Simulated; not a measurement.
Consider the ligand exchange at the Si–C bond: `COCC[SiH3]` + `[OH][Cd][Cl]` → `[SiH3][O][Cd][Cl]` + `CCOC`.

Calculated with an electronic-structure code (gas phase, PBE0-D4/def2-TZVP geometries, no zero-point term in ΔE). CCSD(T)/CBS adds triple-zeta CCSD(T) − MP2 to the extrapolated MP2 energy (def2 sets, frozen cores). DFT in def2-TZVPP. B3LYP here is the variant with VWN-RPA as its local correlation; programs differ in this. Elements past krypton have def2 core potentials. For Cd outer-core shells are correlated without core-valence functions, which leaves a few kJ/mol of doubt a bond. Each species was taken in one conformer, which may not be the lowest.

`COCC[SiH3]`:

Z-matrix (Å, degrees):
```
C
O 1 1.400
H 1 1.090 2 107.6
H 1 1.099 2 111.6 3 -119.4
H 1 1.099 2 111.6 3 119.4
C 2 1.406 1 112.3 3 179.9
C 6 1.510 2 109.2 1 -180.0
H 6 1.102 2 109.8 1 58.6
H 6 1.102 2 109.8 1 -58.6
Si 7 1.877 6 113.8 2 179.9
H 7 1.095 6 109.4 2 -58.4
H 7 1.095 6 109.4 2 58.2
H 10 1.489 7 110.7 6 -59.9
H 10 1.487 7 110.0 6 -180.0
H 10 1.489 7 110.7 6 60.0
```

`[OH][Cd][Cl]`:

```xyz
4

O    -0.206    0.746    1.242
Cd   -0.012   -0.050   -0.538
Cl    0.163   -0.844   -2.650
H     0.055    0.148    1.946
```

`[SiH3][O][Cd][Cl]`:

Cartesian coordinates in Å:
```
Si 1.120 0.367 -0.449
O 0.096 0.095 0.786
Cd -1.740 -0.550 0.952
Cl -3.850 -1.284 1.255
H 0.574 1.368 -1.413
H 2.404 0.884 0.093
H 1.397 -0.879 -1.224
```

`CCOC`:

Cartesian coordinates in Å:
```
C 0.487 1.336 -1.096
C -0.210 0.503 -0.051
O 0.398 -0.762 0.003
C -0.194 -1.599 0.954
H 0.415 0.860 -2.076
H 1.544 1.454 -0.850
H 0.033 2.327 -1.158
H -1.279 0.395 -0.291
H -0.149 0.990 0.936
H 0.332 -2.553 0.932
H -0.120 -1.176 1.967
H -1.257 -1.774 0.733
```

| level | ΔE (kJ/mol) |
| --- | --- |
| revPBE-D4 | -94.8 |
| r2SCAN0-D4 | -115.7 |
| CAM-B3LYP-D4 | -119.3 |
| PBE0 | -106.8 |
| B3LYP | -117.2 |
| HF/def2-TZVPP | -144.3 |
| SCS-MP2/def2-TZVPP | -123.4 |
| CCSD/CBS(def2) | -116.7 |

(1) What does CCSD(T)/CBS give? (Estimate.)

Largest T1 diagnostic among the species: 0.015.

Results:

(1) The calculation gave: -113.1 kJ/mol. The listed levels differ from it by 18.3, -2.6, -6.2, 6.3, -4.1, -31.2, -10.3, -3.6 kJ/mol.

From BLYP to BHLYP (50 % exact exchange), in def2-TZVPP and without D4, ΔE moves by −17.0 kJ/mol. In def2-TZVPP, CCSD(T) changes the Hartree–Fock value by +27.2 kJ/mol (the triples alone add +3.6 kJ/mol) and MP2 changes it by +26.2 kJ/mol. At CCSD(T), def2-SVP lies −8.5 kJ/mol from the extrapolated value and def2-TZVPP −4.0 kJ/mol.

CCSD(T)/CBS has its own doubt, a few kJ/mol and more with outer-core shells, so smaller differences from it don't rank the levels.

Wall times of runs on species here (4 to 15 atoms): revPBE-D4/def2-TZVPP single point (4 runs), 1.6 to 3.7 s each; PBE0-D4/def2-TZVPP single point (4 runs), 1.9 to 4.3 s each; B3LYP-D4/def2-TZVPP single point (4 runs), 2.6 to 8 s each; r2SCAN0-D4/def2-TZVPP single point (4 runs), 3.7 to 8 s each; PBE0-D4/def2-TZVP relaxation (4 runs), 14 to 68 s each; CCSD(T)/def2-TZVPP single point (4 runs), 17 s to 14 min each. They ran on 2 to 4 threads of Arm Neoverse V1 or Arm Neoverse V2 (where recorded). Some hosts were shared with other jobs. The program was a development build.
